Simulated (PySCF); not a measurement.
**Broadened absorption spectrum of [WF(CO)5]-**

Compound: [WF(CO)5]-, C5FO5W (charge -1 and singlet state).
SMILES: `[O+]#[C-]->[W-]([F])(<-[C-]#[O+])(<-[C-]#[O+])(<-[C-]#[O+])<-[C-]#[O+]`

Level of theory: TDDFT PBE0/def2-SVPD, vertical, gas phase, core orbitals frozen in the response, def2 core potentials past Kr (PySCF). Isolated species at its PBE0-D3(BJ)/def2-SVP geometry, gas phase. Spin–orbit coupling is left out. The geometry's basis has no diffuse functions, a weakness for an anion.

Each state is given a Gaussian of 0.5 eV full width at half maximum, with ε(max) = 2.175×10⁸ f / Δν̃ (Δν̃ the width in cm⁻¹). The width is an assumption, not a result. The curve ends short of the highest state used, and states not computed would add to its high-energy end.

(E (eV), ε (L mol⁻¹ cm⁻¹)): (1.92, 3), (1.96, 6), (2.01, 13), (2.05, 23), (2.10, 44), (2.14, 72), (2.19, 127), (2.23, 192), (2.27, 280), (2.32, 428), (2.36, 577), (2.41, 797), (2.45, 992), (2.50, 1241), (2.54, 1428), (2.59, 1620), (2.63, 1725), (2.68, 1778), (2.72, 1755), (2.77, 1651), (2.81, 1519), (2.85, 1358), (2.90, 1139), (2.94, 967)

Q: Where are the band maxima, and which computed states make them?

A: 462 nm (2.68 eV), ε about 1800, made up of S1 (48%) and S2 (50%) (ε in L mol⁻¹ cm⁻¹; maxima over ε = 5, shares over 10%). The states used: S1 2.67 eV (f 0.016); S2 2.68 eV (f 0.016); S3 2.85 eV (f 0.0000); S4 2.88 eV (f 0.0000); S5 3.04 eV (f 0.0016); S6 3.08 eV (f 0.0016); S7 3.38 eV (f 0.0000); S8 3.54 eV (f 0.0076); S9 3.54 eV (f 0.0069).

Q: Coming from long wavelengths, where does ε first pass 100 L mol⁻¹ cm⁻¹?

A: At about 572 nm (2.17 eV), 0.50 eV below S1.

Q: Does any computed singlet lie in the visible range?

A: 6 computed singlets (S1 to S6) lie in the visible range (380 to 750 nm), the largest f among them at 462 nm, f = 0.016; light of that wavelength is blue, and its complementary colour is yellow; a Tamm–Dancoff triplet lies at 576 nm, without intensity as long as spin–orbit coupling is left out.

Q: On this curve, what absorbance would a 10⁻⁴ mol/L sample give at 450 nm over a 1 cm path?

A: 450 nm is 2.755 eV, where ε is about 1700 L mol⁻¹ cm⁻¹, so A = ε c l ≈ 0.17 (Beer–Lambert, with the gas-phase spectrum and the assumed width).

No detachment energy is given for this anion; states above it aren't bound, and a finite basis only mimics them.

Timing: the TDDFT PBE0/def2-SVPD run behind this (12 atoms in its input) took 3.2 min on one thread of Arm Neoverse N1, with a peak memory of 1.3 GiB. The host was shared, so the time is rough.
